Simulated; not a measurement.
As+, configuration [Ar] 3d10 4s2 4p2 (the NIST ground configuration).

All-electron calculation, scalar-relativistic Kohn-Sham, exchange-only PBE, spin-polarised, spherical densities, finite nucleus; open shells are filled with parallel spins first; Fermi nuclear charge, rms radius 4.0968 fm. Program: a radial shooting solver on a logarithmic mesh with Libxc functionals.

Energy parts (Ry):
| part | energy |
|---|---|
| total | -4517.92082 |
| kinetic | 4607.72263 |
| electron-nucleus | -10873.47023 |
| Hartree | 1911.48086 |
| exchange | -163.65408 |

Orbitals (lengths in bohr, moments of r in powers of bohr):
| orbital | occ. | eigenvalue (Ry) | <r^2> |
|---|---|---|---|
| 1s up | 1 | -862.0735 | 0.002786 |
| 1s down | 1 | -862.0669 | 0.002786 |
| 2s up | 1 | -109.9027 | 0.04849 |
| 2s down | 1 | -109.9003 | 0.04849 |
| 2p up | 3 | -96.45693 | 0.03846 |
| 2p down | 3 | -96.45153 | 0.03846 |
| 3s up | 1 | -14.59453 | 0.4130 |
| 3s down | 1 | -14.58595 | 0.4126 |
| 3p up | 3 | -10.43806 | 0.4485 |
| 3p down | 3 | -10.42781 | 0.4475 |
| 3d up | 5 | -3.60958 | 0.5867 |
| 3d down | 5 | -3.59171 | 0.5763 |
| 4s up | 1 | -1.71114 | 4.063 |
| 4s down | 1 | -1.54744 | 4.055 |
| 4p up | 2 | -0.98232 | 6.287 |
| 4p down | 0 | -0.81686 | 6.684 |

The highest occupied level is 4p up at -13.365 eV. Summed over all electrons, <r^2> = 30.35 bohr^2, which gives a Langevin (diamagnetic) susceptibility term of -24 x 10^-6 cm^3/mol. The spin density at the nucleus is -1.0763 e/bohr^3 (1s -0.1630, 2s 0.0733, 3s -0.0090, 4s -0.9776).

Cost: the run behind this took 0.19 s of wall time on one thread (processor not recorded).
